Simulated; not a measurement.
Task: All-electron atom: neutral hassium in [Rn] 5f14 6d6.5 7s1.5 (fractional occupations, a model configuration). Method: Dirac Kohn-Sham, LDA (Slater exchange, Perdew-Wang correlation), spin-unpolarised, spherical densities, finite nucleus; open shells fill j = l - 1/2 first; Fermi nuclear charge, rms radius 5.97 fm (estimated from 0.836 A^(1/3) + 0.57 fm); computed with a radial shooting solver on a logarithmic mesh with Libxc functionals. Some entries of the table are withheld. Estimate them.

orbital,occ.,eigenvalue (eV),<r> (bohr)
1s1/2,2,-173349.1,0.01053
2s1/2,2,-34597.91,0.04322
2p1/2,2,-33659.05,0.03388
2p3/2,4,-24836.66,0.04655
3s1/2,2,(1),(2)
3p1/2,2,-8709.794,0.1057
3p3/2,4,-6595.037,0.1283
3d3/2,4,-5876.020,0.1095
3d5/2,6,-5497.840,0.1158
4s1/2,2,-2554.580,0.2448
4p1/2,2,-2334.472,(3)
4p3/2,4,-1740.845,(4)
4d3/2,4,-1395.484,0.2743
4d5/2,6,-1295.920,0.2857
4f5/2,6,-841.1972,0.2655
4f7/2,8,-812.3621,0.2709
5s1/2,2,(5),0.4879
5p1/2,2,-535.8097,0.4976
5p3/2,4,-370.3558,0.5824
5d3/2,4,-229.6778,0.6224
5d5/2,6,-205.8136,0.6492
6s1/2,2,(6),1.029
6p1/2,2,-70.4556,1.114
5f5/2,6,-43.6295,0.7944
6p3/2,4,-40.0095,1.369
5f7/2,8,-39.1327,0.8155
7s1/2,1.5,-7.5642,2.821
6d3/2,4,-5.9124,2.020
6d5/2,2.5,-4.0628,2.235

Result: 
(1) 3s1/2 eigenvalue (eV): -9165.478
(2) 3s1/2 <r> (bohr): 0.1139
(3) 4p1/2 <r> (bohr): 0.2405
(4) 4p3/2 <r> (bohr): 0.2824
(5) 5s1/2 eigenvalue (eV): -632.0820
(6) 6s1/2 eigenvalue (eV): -102.8246

The run behind this took 0.18 s on one thread (processor not recorded).
